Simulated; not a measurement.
Results of a calculation; reference values are marked as such.
Species: F+. Configuration: [He] 2s2 2p4. Level of theory: non-relativistic Kohn-Sham, BLYP, spin-polarised, spherical densities, point nucleus; open shells are filled with parallel spins first (a radial shooting solver on a logarithmic mesh with Libxc functionals).

Unscreened Slater integrals over Kohn-Sham orbitals (eV). They are taken over the spin-up orbitals.

\begin{tabular}{lr}
integral & value \\ \hline
F0(2p,2p) & 26.072 \\
F2(2p,2p) & 11.760 \\
F0(2p,2s) & 25.875 \\
G1(2p,2s) & 15.653 \\
F0(2p,1s) & 37.414 \\
G1(2p,1s) & 4.3097 \\
F0(2s,2s) & 25.896 \\
F0(2s,1s) & 36.790 \\
G0(2s,1s) & 2.7796 \\
F0(1s,1s) & 145.11 \\
\end{tabular}

Derived for the open shells (J is the average intra-shell exchange parameter used in DFT+U). 2p: J = F2/5 = 2.352 eV; in LS coupling 1D lies 6 F2/25 = 2.822 eV above 3P.

Timing: the run behind this needed 0.11 s (wall time) on one thread (processor not recorded).
